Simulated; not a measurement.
Cost and result for the atomization energy of C$_{2}$H$_{8}$N$_{2}$Si, SMILES `C[SiH](N)C=N` (13 atoms, 12 bonds).

```
atom   x (Å)   y (Å)   z (Å)
  C1  -0.619   0.649  -1.525
 Si2   0.088  -0.513  -0.249
  N3  -1.083  -0.789   0.980
  C4   1.599   0.265   0.587
  N5   1.613   0.655   1.796
  H6   0.143   0.921  -2.259
  H7  -0.971   1.571  -1.054
  H8  -1.453   0.191  -2.061
  H9   0.540  -1.781  -0.895
 H10  -1.066  -1.618   1.551
 H11  -2.018  -0.431   0.884
 H12   2.532   0.408   0.024
 H13   0.697   0.473   2.222
```

Charge 0, multiplicity 1. The geometry is a stationary point of PBE0-D4/def2-TZVP. It is one conformer, not always the lowest. Program: an electronic-structure code. All runs use 4 threads of an Arm Neoverse V2 on a shared host. Times are those of one run each, without the atoms' runs, and a repeat can differ threefold. Electronic energies, without spin–orbit coupling; frozen cores. CCSD(T)/CBS adds CCSD(T) − MP2 in def2-TZVPP to the MP2 limit, and its time is that of the two runs behind it. T1 = 0.011; the RHF reference is unstable towards UHF. B3LYP takes the VWN-RPA correlation (the form of Gaussian; ORCA's B3LYP/G).

CCSD(T)/CBS is a level of theory with its own doubt, some kJ/mol a heavy atom from the limit and from the frozen cores, so smaller differences don't rank the functionals.

| level | functions | wall time | atomization (kJ/mol) | difference from CCSD(T)/CBS | per bond |
| --- | --- | --- | --- | --- | --- |
| revPBE-D4/def2-TZVPP | 278 | 2 s | 4790.6 | -15.2 | -1.3 |
| PBE0-D4/def2-TZVPP | 278 | 2.8 s | 4809.0 | 3.2 | 0.3 |
| BHLYP-D4/def2-TZVPP | 278 | 3.1 s | 4681.9 | -123.9 | -10.3 |
| B3LYP-D4/def2-TZVPP (with forces) | 278 | 4.7 s | 4828.4 | 22.6 | 1.9 |
| r2SCAN-D4/def2-TZVPP (with forces) | 278 | 4.7 s | 4792.7 | -13.1 | -1.1 |
| r2SCANh-D4/def2-TZVPP | 278 | 5 s | 4762.9 | -42.9 | -3.6 |
| B2PLYP/def2-TZVPP | 278 | 6 s | 4761.5 | -44.3 | -3.7 |
| PBE-QIDH/def2-TZVPP | 278 | 6 s | 4753.5 | -52.3 | -4.4 |
| CCSD(T)/def2-SVP | 114 | 6 s | 4487.5 | -318.3 | -26.5 |
| B97M-V/def2-TZVPP | 278 | 8.5 s | 4810.0 | 4.2 | 0.3 |
| MP2/def2-QZVPP | 538 | 32 s | 4795.9 | -9.9 | -0.8 |
| CCSD(T)/def2-TZVPP | 278 | 3.3 min | 4666.1 | -139.7 | -11.6 |
| CCSD(T)/CBS(def2) | – | 3.9 min | 4805.8 | 0.0 | 0.0 |

Leaving LDA and LC-ωPBE aside and taking each functional with its dispersion term where it has one, the values, not all of them listed here, spread over 219.8 kJ/mol, from BHLYP-D4 to PBE-D4. LDA lies +598.4 kJ/mol from PBE without D4, its usual overbinding. From BLYP to BHLYP (50 % exact exchange), in def2-TZVPP and without D4, the atomization energy moves by −121.0 kJ/mol: exact exchange takes away binding that semilocal exchange gives to molecules. At CCSD(T), def2-SVP lies −318.3 kJ/mol from the extrapolated value and def2-TZVPP −139.7 kJ/mol: correlation converges slowly with the basis, and small sets miss more of it in the bonded molecule than in its fragments.
